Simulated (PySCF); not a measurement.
Someone meant to run PySCF with MN15/def2-SV(P) on C3H9In (SMILES [CH3][In]([CH3])[CH3]), singlet, geometry from GFN2-xTB (such geometries of metal compounds can be far from the true shape) (core potentials on In).

Input for PySCF:
```python
from pyscf import gto, scf, dft

mol = gto.M(
    atom='''
In   -0.00027071    0.00058834   -0.00069908
C    -1.54741402   -1.60362658   -0.25516667
H    -1.47645898   -2.03150186   -1.25510468
H    -2.54532539   -1.18425536   -0.13021367
H    -1.39904443   -2.39480853    0.47847392
C    -0.16211960    1.91699700   -1.15548571
H     0.80256149    2.17280153   -1.59247574
H    -0.46352417    2.72452625   -0.48838330
H    -0.90066120    1.82322629   -1.95032013
C     1.71103614   -0.31596421    1.41393740
C     1.71103614   -0.31596421    1.41393740
H     2.33646867    0.57422770    1.46297261
H     2.31750483   -1.15712290    1.07865522
H     1.33272866   -0.54035921    2.41094086
''',
    basis='def2-sv(p)',
    ecp={'In': 'def2-sv(p)'},
    charge=0,
    spin=0,
    verbose=4,
)

mf = dft.RKS(mol)
mf.xc = 'mn15'
mf.kernel()
```

It wrote (shortened):

```
PySCF version 2.14.0

[INPUT] verbose = 4
[INPUT] num. atoms = 14
[INPUT] num. electrons = 54
[INPUT] charge = 0
[INPUT] spin (= nelec alpha-beta = 2S) = 0
[INPUT] symmetry False subgroup None
[INPUT] Mole.unit = angstrom
[INPUT] Symbol           X                Y                Z      unit          X                Y                Z       unit  Magmom
[INPUT]  1 In    -0.000270710000   0.000588340000  -0.000699080000 AA   -0.000511567759   0.001111801468  -0.001321069739 Bohr   0.0
[INPUT]  2 C     -1.547414020000  -1.603626580000  -0.255166670000 AA   -2.924188699112  -3.030415042273  -0.482195122417 Bohr   0.0
[INPUT]  3 H     -1.476458980000  -2.031501860000  -1.255104680000 AA   -2.790103106355  -3.838982136945  -2.371804102860 Bohr   0.0
[INPUT]  4 H     -2.545325390000  -1.184255360000  -0.130213670000 AA   -4.809967885002  -2.237918291948  -0.246068173974 Bohr   0.0
[INPUT]  5 H     -1.399044430000  -2.394808530000   0.478473920000 AA   -2.643810808798  -4.525532242472   0.904184666547 Bohr   0.0
[INPUT]  6 C     -0.162119600000   1.916997000000  -1.155485710000 AA   -0.306361643424   3.622599311613  -2.183551532749 Bohr   0.0
[INPUT]  7 H      0.802561490000   2.172801530000  -1.592475740000 AA    1.516621414223   4.105999814736  -3.009343008614 Bohr   0.0
[INPUT]  8 H     -0.463524170000   2.724526250000  -0.488383300000 AA   -0.875933733416   5.148608431688  -0.922910680811 Bohr   0.0
[INPUT]  9 H     -0.900661200000   1.823226290000  -1.950320130000 AA   -1.702002999022   3.445398351207  -3.685570900926 Bohr   0.0
[INPUT] 10 C      1.711036140000  -0.315964210000   1.413937400000 AA    3.233389693833  -0.597085822065   2.671954443280 Bohr   0.0
[INPUT] 11 C      1.711036140000  -0.315964210000   1.413937400000 AA    3.233389693833  -0.597085822065   2.671954443280 Bohr   0.0
[INPUT] 12 H      2.336468670000   0.574227700000   1.462972610000 AA    4.415285884927   1.085133086139   2.764617560640 Bohr   0.0
[INPUT] 13 H      2.317504830000  -1.157122900000   1.078655220000 AA    4.379449421057  -2.186645373462   2.038362948632 Bohr   0.0
[INPUT] 14 H      1.332728660000  -0.540359210000   2.410940860000 AA    2.518492165759  -1.021130915786   4.556017927923 Bohr   0.0

WARN: Atoms [ 9 10] have the same coordinates

WARN: Atoms [10  9] have the same coordinates

Traceback (most recent call last):
  File "input.py", line 3, in <module>
  File "site-packages/pyscf/gto/mole.py", line 119, in M
  File "site-packages/pyscf/gto/mole.py", line 2624, in build
  File "site-packages/pyscf/gto/mole.py", line 2854, in dump_input
  File "site-packages/pyscf/gto/mole.py", line 2440, in enuc
  File "site-packages/pyscf/gto/mole.py", line 1545, in classical_coulomb_energy
RuntimeError: Ill geometry
```

### Question
Find the mistake and give the fix.

### Answer
The line of atom 10 was pasted twice. The program stops before any SCF cycle: `RuntimeError: Ill geometry`. Mend: delete the second copy.
```diff
     atom='''
-In   -0.00027071    0.00058834   -0.00069908
-C    -1.54741402   -1.60362658   -0.25516667
-H    -1.47645898   -2.03150186   -1.25510468
-H    -2.54532539   -1.18425536   -0.13021367
-H    -1.39904443   -2.39480853    0.47847392
-C    -0.16211960    1.91699700   -1.15548571
-H     0.80256149    2.17280153   -1.59247574
-H    -0.46352417    2.72452625   -0.48838330
-H    -0.90066120    1.82322629   -1.95032013
-C     1.71103614   -0.31596421    1.41393740
-C     1.71103614   -0.31596421    1.41393740
-H     2.33646867    0.57422770    1.46297261
-H     2.31750483   -1.15712290    1.07865522
-H     1.33272866   -0.54035921    2.41094086
+In   -0.000271    0.000588   -0.000699
+C    -1.547414   -1.603627   -0.255167
+H    -1.476459   -2.031502   -1.255105
+H    -2.545325   -1.184255   -0.130214
+H    -1.399044   -2.394809    0.478474
+C    -0.162120    1.916997   -1.155486
+H     0.802561    2.172802   -1.592476
+H    -0.463524    2.724526   -0.488383
+H    -0.900661    1.823226   -1.950320
+C     1.711036   -0.315964    1.413937
+H     2.336469    0.574228    1.462973
+H     2.317505   -1.157123    1.078655
+H     1.332729   -0.540359    2.410941
 ''',
```
The mended run converges to -309.11884 Eh.
